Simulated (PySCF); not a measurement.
**Two-component Hartree-Fock for Md⁹²⁺ (mendelevium, charge +92)**

Start: [He] 2s2 2p5; 2p1/2 filled at m_j = +1/2; 2p3/2 filled at m_j = -3/2, -1/2, +1/2, +3/2. Calculated with PySCF 2.14 in an even-tempered Gaussian basis (16 s from 98 bohr⁻², ratio 2.4; 14 p from 130 bohr⁻², ratio 2.4; 5 d from 430 bohr⁻², ratio 2.6; 4 f from 640 bohr⁻², ratio 2.6): generalised Hartree-Fock with the X2C-1e Hamiltonian and a Gaussian nucleus; one run each with spin-orbit coupling (SO) screened by Boettger's factors, then bare. This is a chosen level, not necessarily the ground level.

| spinor shell | electrons | ε, screened SO (eV) | ε, bare SO (eV) | weight of nominal j (bare SO) | rms radius, bare SO (bohr) |
| --- | --- | --- | --- | --- | --- |
| 1s1/2 | 2 | -157529.6 | -157528.5 | 1.000 | 0.0131 |
| 2s1/2 | 2 | -38705.1 | -38704.9 | 1.000 | 0.0524 |
| 2p1/2 | 1 | -38028.9 | -38171.3 | 1.000 | 0.0431 |
| 2p3/2 | 4 | -31593.1 | -31565.5 | 1.000 | 0.0536 |

| quantity | screened SO | bare SO |
| --- | --- | --- |
| E (hartree) | -21314.26357 | -21315.40892 |
| M_J | 1/2 | 1/2 |
| ⟨J²⟩ | 0.750 | 0.750 |
| ⟨L²⟩ | 2.078 | 2.081 |
| ⟨S²⟩ | 0.828 | 0.831 |

Each row is a mean over spinors that exchange with the open shell spreads, by up to 30.589 eV (2s1/2).

Breit and QED terms are absent; they matter most for the inner s and p1/2 levels.

Densities and radii are taken from the X2C orbitals without a picture-change correction, which distorts them close to the nucleus.
